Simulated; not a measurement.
Reaction (redistribution): `C[Se][GaH2]` + `[F][Zr]([F])([Cl])[SeH]` → `C[Se][Zr]([F])([F])[Cl]` + `[GaH2][SeH]`

Program: an electronic-structure code. Geometries: PBE0-D4/def2-TZVP. ΔE: electronic, gas phase. CCSD(T)/CBS adds triple-zeta CCSD(T) − MP2 to the extrapolated MP2 energy (def2 sets, frozen cores). Functionals use def2-TZVPP. Elements past krypton have def2 core potentials. For Ga, Se, Zr outer-core shells are correlated without core-valence functions, which leaves a few kJ/mol of doubt a bond. Scalar relativity is left out up to krypton. One conformer a species, not always the lowest. Close contacts that the SMILES don't draw, and that count in the energies: H···Zr 2.72 Å in `C[Se][Zr]([F])([F])[Cl]`.

| level | ΔE (kcal/mol) |
| --- | --- |
| PBE-D4 | -0.3 |
| r2SCAN-D4 | -0.7 |
| B2PLYP | -0.3 |
| revPBE | 0.5 |
| CAM-B3LYP | 0.2 |
| SCS-MP2/def2-TZVPP | -1.1 |
| CCSD(T)/def2-TZVPP | -1.1 |
| HF/def2-QZVPP | 0.9 |

Task: What does CCSD(T)/CBS give? (Best estimate.)

Result: the program gave: -0.6 kcal/mol. The listed levels differ from it by 0.3, -0.1, 0.3, 1.1, 0.8, -0.5, -0.5, 1.5 kcal/mol.

Largest T1 diagnostic among the species: 0.016.

In def2-TZVPP, CCSD(T) changes the Hartree–Fock value by −1.9 kcal/mol (the triples alone add −0.3 kcal/mol) and MP2 changes it by −2.3 kcal/mol. Leaving LDA and LC-ωPBE aside and taking each functional with its dispersion term where it has one, the values, not all of them listed here, spread over 0.6 kcal/mol, from PBE-QIDH to BLYP-D4. LDA lies −0.7 kcal/mol from PBE without D4.

CCSD(T)/CBS has its own doubt, a few kJ/mol and more with outer-core shells, so smaller differences from it don't rank the levels.

Wall times of runs on species here (5 to 9 atoms): BLYP-D4/def2-TZVPP single point (4 runs), 1.4 to 2.7 s each on 2 to 4 threads, plus one NVIDIA H100 GPU for one of the runs; PBE0-D4/def2-TZVP vibrational analysis (4 runs), 51 s to 2.2 min each on 2 to 4 threads, plus one NVIDIA H100 GPU for one of the runs. They ran on AMD EPYC 7R13 or Arm Neoverse V1 (where recorded). Some hosts and some GPUs were shared, and the program was a development build.
